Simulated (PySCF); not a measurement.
Members of one family of related compounds. Theory: TDDFT wB97X-D/def2-SVPD, vertical, gas phase, core orbitals frozen in the response in PySCF 2.14.0, density-fitted response routines. Geometries: GFN2-xTB; one conformer of each isolated species. Triplets are in the Tamm–Dancoff approximation.

Problem. Rank by computed S1–T1 gap, highest first.
A. `COc1ccn([SiH3])c1`
B. `NCc1ccn([SiH3])c1`
C. `CSc1ccn([SiH3])c1`
D. `[H]/N=C\c1ccn([SiH3])c1`

Solution. B (1.64 eV), A (1.38 eV), D (1.25 eV), C (1.02 eV).

| SMILES | S1−T1 (eV) | S1 (eV) | T1 (eV) | S1 mainly | T1 mainly | f(S1) |
| --- | --- | --- | --- | --- | --- | --- |
| NCc1ccn([SiH3])c1 | 1.64 | 5.96 | 4.32 | H→L (84%) | H→L+2 (65%) | 0.002 |
| COc1ccn([SiH3])c1 | 1.38 | 5.71 | 4.33 | H→L (91%) | H→L+2 (59%) | 0.003 |
| [H]/N=C\c1ccn([SiH3])c1 | 1.25 | 4.88 | 3.63 | H-2→L (92%) | H→L (87%) | 0.003 |
| CSc1ccn([SiH3])c1 | 1.02 | 5.21 | 4.19 | H→L+3 (43%) | H→L+2 (47%) | 0.008 |

H and L stand for HOMO and LUMO. For `NCc1ccn([SiH3])c1`, `COc1ccn([SiH3])c1`, `[H]/N=C\c1ccn([SiH3])c1` and `CSc1ccn([SiH3])c1` the leading configurations of S1 and T1 differ. Singlets come from full response and triplets from the Tamm–Dancoff approximation.

Timing: 4 timed runs behind this (TDDFT wB97X-D/def2-SVPD; inputs of 16 to 18 atoms) took 53 s to 2.1 min of wall time each, on one thread of various Arm Neoverse and Intel Xeon processors. The hosts were shared with other jobs, which can slow a run.
